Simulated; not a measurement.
Input (PBE0/def2-TZVPD):

Input:
```yaml
crystal:
  periodic: [false, false, false]
  atoms:
    - {symbol: B, position_ang: [-0.43661856, -0.76965890, -1.10615477]}
    - {symbol: H, position_ang: [0.34896007, -1.70157442, -1.19043560]}
    - {symbol: P, position_ang: [0.13753784, 0.31066680, 0.28713562]}
    - {symbol: H, position_ang: [-0.92010685, 1.04893702, 0.86718458]}
    - {symbol: H, position_ang: [0.69117203, -0.15907006, 1.54699049]}
basis:
  gaussian:
    orbitals: def2-TZVPD
hamiltonian:
  xc: {name: PBE0}
total_charge: -1
output: {forces: true}
```

Output:

```
WARN dft: RAYON_NUM_THREADS=1 ignored (pool sized by the plan → 1); use --threads N
Functional definition: PBE0
integrals: 0.02 GiB planned
610 factors; their error is unknown
mean field: 0.28 GiB planned
mean field evaluation 1: about -10005.7516 eV, gradient 2.2e1 eV
mean field evaluation 2: about -10001.0448 eV, gradient 3.9e1 eV
mean field evaluation 4: about -10007.6618 eV, gradient 1.7e0 eV
mean field evaluation 8: about -10007.6728 eV, gradient 2.9e-2 eV
mean field evaluation 16: about -10007.6952 eV, gradient 5.8e-5 eV
mean field -10007.69517594 eV, -367.7760142562 hartree, gradient 1.1e-5 eV, S^2 0.000000; 0 other end points of the search recorded, 0 dependent functions left out
the calculation of the forces begins
reference -10007.69521172 eV, -367.7760155711 hartree; 12, 12 occupied and 95, 95 virtual orbitals, 610 factors
Total energy: -10007.69521172 eV, -367.7760155711 hartree
Atom 0 at    -0.436619    -0.769659    -1.106155 Å, force     0.013357     0.103965     0.100057 eV/Å
Atom 1 at     0.348960    -1.701574    -1.190436 Å, force     0.048131    -0.047352    -0.006258 eV/Å
Atom 2 at     0.137538     0.310667     0.287136 Å, force    -0.075360    -0.069038    -0.039527 eV/Å
Atom 3 at    -0.920107     1.048937     0.867185 Å, force     0.000926     0.033424    -0.009891 eV/Å
Atom 4 at     0.691172    -0.159070     1.546990 Å, force     0.012946    -0.020999    -0.044380 eV/Å
Dipole moment:     0.425311     0.261061     0.933741 e Å
```
